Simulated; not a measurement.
Program: an electronic-structure code.

The input (input.yaml):

```yaml
crystal:
  periodic: [false, false, false]
  atoms:
    - { symbol: "N", position_ang: [1.356525, 1.066116, -0.836646] }
    - { symbol: Al, position_ang: [0.972278, -0.225631, 0.315393] }
    - { symbol: Cl, position_ang: [2.511969, -1.201908, 1.397635] }
    - { symbol: Ge, position_ang: [-1.44675, -0.700919, 0.472647] }
    - { symbol: F, position_ang: [-2.05469, 0.490452, -0.710889] }
    - { symbol: H, position_ang: [2.275276, 1.445161, -1.076986] }
    - { symbol: H, position_ang: [0.614749, 1.540101, -1.361247] }
    - { symbol: H, position_ang: [-1.960956, -2.085153, -0.025291] }
    - { symbol: H, position_ang: [-2.1799, -0.374619, 1.808383] }
basis:
  gaussian: { orbitals: def2-SVP }
hamiltonian:
  xc: pbe
  dispersion: d4
neb:
  order_check: false
  images: 6
  f_tol: 0.03
  max_iterations: 8
  climbing: false
  final_atoms:
    - { symbol: "N", position_ang: [1.3273586, 1.06142251, -0.81727543] }
    - { symbol: Al, position_ang: [0.7812764, -0.21372837, 0.28636906] }
    - { symbol: Cl, position_ang: [2.11043584, -1.49840656, 1.30889476] }
    - { symbol: Ge, position_ang: [-1.53379671, -1.11541024, 0.04095579] }
    - { symbol: F, position_ang: [-2.50890618, 0.078389, -0.84934453] }
    - { symbol: H, position_ang: [2.26982717, 1.11746887, -1.20892233] }
    - { symbol: H, position_ang: [0.70546539, 1.72426005, -1.28592937] }
    - { symbol: H, position_ang: [-0.64999682, 0.15047284, 1.17412048] }
    - { symbol: H, position_ang: [-2.4131627, -1.3508681, 1.33413057] }
  initial_path: idpp
  optimiser: cg
```

Run as:

```bash
$ dft run input.yaml --threads 2 --pin off --max-ram 3072MiB --backend cpu --events-out ev --progress --plain --runs-dir out
```

**Question.** What happens when this is run?

**Answer.** The program refused the input.

```
Error: YAML parse error: error: line 35 column 14: unknown variant `cg`, expected one of quadratic_models, fire, lbfgs
  --> <input>:35:14
   |
33 |     - { symbol: H, position_ang: [-2.4131627, -1.3508681, 1.33413057] }
34 |   initial_path: idpp
35 |   optimiser: cg
   |              ^ unknown variant `cg`, expected one of quadratic_models, fire, lbfgs
```

Cost: the PBE-D4/def2-SVP path search behind this (9 atoms in its input) lasted 0.03 s of wall time on 2 threads of Arm Neoverse V1. The host was shared, so the time is rough. The program was a development build.
